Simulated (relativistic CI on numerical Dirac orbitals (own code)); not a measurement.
What each ingredient does to the levels of Fr XVI

Base calculation: Dirac-Coulomb-Breit CI, orbitals from a KLI potential per configuration, a model potential for QED, unscaled Slater integrals.

CI space (outside the closed core [Kr] 4d10 4f14): 5s2 5p6 5d4, 5s2 5p6 5d3 5f, 5s2 5p5 5d5, 5s2 5p6 5d3 6s, 5s2 5p6 5d3 6p, 5s2 5p6 5d3 5g, 5s 5p6 5d5, 5s2 5p6 5d2 5f 6s, 5s2 5p6 5d2 6s 6p, 5s2 5p6 5d3 6d, 5s 5p6 5d4 5f, 5s2 5p6 5d2 6s2, 5s2 5p6 5d 5f 6s2, 5s2 5p6 5d 6s2 6p, 5s2 5p6 5d 5g 6s2, 5p6 5d6, 5p5 5d7. Double excitations out of closed p, d and f shells are left out; levels of such configurations are missing from the list, as are those of other unlisted configurations, and high levels can miss mixing partners.

The lowest level and the first level of each name with at least 55 % of one term (blank where a level has no safe partner in the second run):

```csv
Level,Base (cm⁻¹),Shift (cm⁻¹)
5s2 5p6 5d4 3P_0,0,0
5s2 5p6 5d4 5D_1,35740,-1
5s2 5p6 5d4 5D_2,53684,+1
5s2 5p6 5d4 5D_0,87571,0
5s2 5p6 5d4 3H_5,103807,+5
5s2 5p6 5d4 3G_4,115876,+6
5s2 5p6 5d4 3D_1,155820,+6
5s2 5p6 5d4 3G_5,156984,+6
5s2 5p6 5d4 1S_0,195920,+14
5s2 5p6 5d4 1G_4,198895,+11
5s2 5p6 5d4 1D_2,202324,+16
5s2 5p6 5d3 6s 5F_1,616896,+7544
5s2 5p6 5d3 6s 5F_3,656756,+7544
5s2 5p6 5d3 6s 3P_0,686899,+7545
```

At this charge energies of transitions that change n are usually good to better than 1 %, and those within a shell (Δn = 0) to a few per cent. Terms inside the open d or f shell come out 10 to 20 % too wide with unscaled integrals. Levels and lines within the n = 5 or 6 shells can be off by up to 10 % or somewhat more, and those that change n by about 2 %, since core polarisation is missing.

Problem. One thing was changed in a second run, which moved the levels as shown. Which?
A. Breit term removed
B. one mean potential for all configurations
C. configuration mixing switched off
D. P86 correlation estimate
E. QED terms removed
F. only the first 3 configurations

Solution. D. P86 correlation estimate. A correlation estimate moves all levels of a configuration together before mixing; mixed levels move by a weighted share.

LS names give the leading component of a level, which can be under half, so a name can repeat, a term be missing and a line seem to break the LS rules.

Cost: two timed runs behind this took 2.1 s of wall time each, on one thread of Arm Neoverse V2. The hosts were shared, so the times are rough.
